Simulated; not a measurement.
Correlation energies from several functionals, in hartree. Species: Sc3+ [Ar]; Rg [Rn] 5f14 6d10 7s1; Cd+ [Kr] 4d10 5s1; Hf4+ [Xe] 4f14; Bk4+ [Rn] 5f7. All-electron calculation, non-relativistic Kohn-Sham, r2SCAN, spin-polarised, spherical densities, point nucleus; meta-GGA in the generalised Kohn-Sham scheme. Program: a radial shooting solver on a logarithmic mesh with Libxc functionals. Every spin shell is full or empty, so the densities are truly spherical. Functionals are evaluated on that one density, not self-consistently.

functional      Sc3+       Rg      Cd+     Hf4+     Bk4+
PW92         -1.5510  -12.087  -4.5078  -7.1735  -10.084
PZ           -1.5480  -12.104  -4.5051  -7.1778  -10.088
PBEsol      -0.87510  -8.1644  -2.8411  -4.6669  -6.6998
PW91        -0.82968  -7.8515  -2.7135  -4.4760  -6.4398
AM05         -1.4131  -11.470  -4.1983  -6.7464  -9.5445
OP (B88)    -0.78445  -6.1179  -2.3254  -3.6664  -5.0859
revTPSS     -0.77462  -7.3960  -2.5420  -4.1952  -6.0482
r2SCAN      -0.74421  -7.3959  -2.5173  -4.2192  -6.0621
B95         -0.90652  -9.1883  -3.0507  -5.1877  -7.5372

Time and hardware: 5 timed runs behind this took 0.18 to 0.57 s of wall time each (median 0.38 s), on one thread (processor not recorded).
